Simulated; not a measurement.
Species: Er4+. Configuration: [Xe] 4f8 6s2 (not the ground configuration). Calculated with a radial shooting solver on a logarithmic mesh with Libxc functionals: scalar-relativistic Kohn-Sham, XLYP, spin-polarised, spherical densities, finite nucleus; open shells are filled with parallel spins first (spin-orbit coupling, left out, can overturn this in heavy ions); Fermi nuclear charge, rms radius 5.2516 fm.

Unscreened Slater integrals over Kohn-Sham orbitals (eV). They are taken over the spin-up orbitals. Empty in this configuration: 5d.

integral     value
F0(6s,6s)   9.6397
F0(6s,4f)   12.556
G3(6s,4f)  0.53494
F0(6s,5p)   11.648
G1(6s,5p)   1.0820
F0(6s,5d)   11.093
G2(6s,5d)   2.5532
F0(4f,4f)   37.363
F2(4f,4f)   18.260
F4(4f,4f)   11.561
F6(4f,4f)   8.3476
F0(4f,5p)   22.788
F2(4f,5p)   7.6234
G2(4f,5p)   3.3157
G4(4f,5p)   2.7199
F0(4f,5d)   18.451
F2(4f,5d)   4.9042
F4(4f,5d)   2.4083
G1(4f,5d)   1.8579
G3(4f,5d)   1.6939
G5(4f,5d)   1.3425
F0(5p,5p)   18.798
F2(5p,5p)   10.198
F0(5p,5d)   16.248
F2(5p,5d)   8.2746
G1(5p,5d)   9.9910
G3(5p,5d)   6.2498
F0(5d,5d)   14.612
F2(5d,5d)   7.7851
F4(5d,5d)   5.2395

Derived for the open shells (J is the average intra-shell exchange parameter used in DFT+U). 4f: F4/F2 = 0.633, F6/F2 = 0.457, J = (286 F2 + 195 F4 + 250 F6)/6435 = 1.486 eV.

The calculation behind this needed 0.27 s on one thread (processor not recorded).
